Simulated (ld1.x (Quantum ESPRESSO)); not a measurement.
## Configuration tests for Ac (Z = 89) (PAW)

actinium (Ac), PAW, made with ld1.x (Quantum ESPRESSO) 7.5 (LDA (PZ), fully relativistic). Core [Xe] 4f14, reference 5d10 6s2 6p6 6d1 7s2 7p0. Waves: 6s (bound): rcut 2.40, rcutus 3.15 bohr; 7s (bound): rcut 2.40, rcutus 3.15 bohr; 6p (bound): rcut 2.90, rcutus 4.00 bohr; 7p (bound, empty): rcut 2.90, rcutus 4.00 bohr; 5d (bound): rcut 1.25, rcutus 1.40 bohr; 6d (bound): rcut 1.25, rcutus 1.40 bohr; 5f channel at 0.15 Ry: rcut 3.10, rcutus 4.10 bohr; 5f channel at 2.1 Ry: rcut 3.10, rcutus 4.10 bohr. Local part: all-electron potential smoothed inside 1.85 bohr (lloc = -1). Core correction: Bessel-smoothed model core inside 0.65 bohr. Augmentation charge: PSQ, inside the norm-conserving radii.

Open shells are filled in proportion to 2j + 1 (rel_dist='average').

Energies are relative to the spin-unpolarised reference configuration 5d10 6s2 6p6 6d1 7s2 7p0; without spin polarisation the order of configurations can differ from experiment. Not all tests gave a result: test run stopped at test 7 of 7 (negative rho).

| valence configuration | charge | ΔE all-electron (eV) | error AE − PS (meV) |
| --- | --- | --- | --- |
| 5d10 6s2 6p6 6d1 7s1 7p0 | +1 | 6.454 | -1.3 |
| 5d10 6s2 6p6 6d1 7s0 7p0 | +2 | 17.968 | -9.3 |
| 5d10 6s2 6p6 6d0 7s0 7p0 | +3 | 35.188 | -113 |
| 5d10 6s2 6p6 6d1 7s1.5 7p0 | +0.5 | 2.623 | -0.1 |

(1) What are ΔE and the potential's error for 5d10 6s2 6p6 6d1.5 7s1.5 7p0?

(2) What are ΔE and the potential's error for 5d10 6s2 6p6 6d2 7s0 7p0?

Levels in the configuration 5d10 6s2 6p6 6d1 7s1 7p0:

```json
{"level": "5d j=3/2", "all-electron (eV)": "-89.289", "pseudo (eV)": "-89.283"}
{"level": "5d j=5/2", "all-electron (eV)": "-83.083", "pseudo (eV)": "-83.083"}
{"level": "6s j=1/2", "all-electron (eV)": "-46.409", "pseudo (eV)": "-46.431"}
{"level": "6p j=1/2", "all-electron (eV)": "-31.088", "pseudo (eV)": "-31.106"}
{"level": "6p j=3/2", "all-electron (eV)": "-24.260", "pseudo (eV)": "-24.280"}
{"level": "6d j=3/2", "all-electron (eV)": "-7.909", "pseudo (eV)": "-7.923"}
{"level": "6d j=5/2", "all-electron (eV)": "-7.448", "pseudo (eV)": "-7.460"}
{"level": "7s j=1/2", "all-electron (eV)": "-8.917", "pseudo (eV)": "-8.920"}
```

The ghost test of this file was not conclusive.

Results:

(1) ΔE = 0.871 eV all-electron; the error (AE − PS) is -3.7 meV.

(2) ΔE = 7.827 eV all-electron; the error (AE − PS) is -5.2 meV.

These tests converged, but a pseudo level misses the all-electron one widely, so the file describes the atom poorly there or has found another state: 5d10 6s2 6p6 6d0 7s0 7p0: empty 7p by 4.4 eV (a node warning on the way); 5d10 6s2 6p6 6d2 7s0 7p0: empty 7p by 3.7 eV.

Cost: the run behind this took 4.6 s of wall time on one thread (processor not recorded).
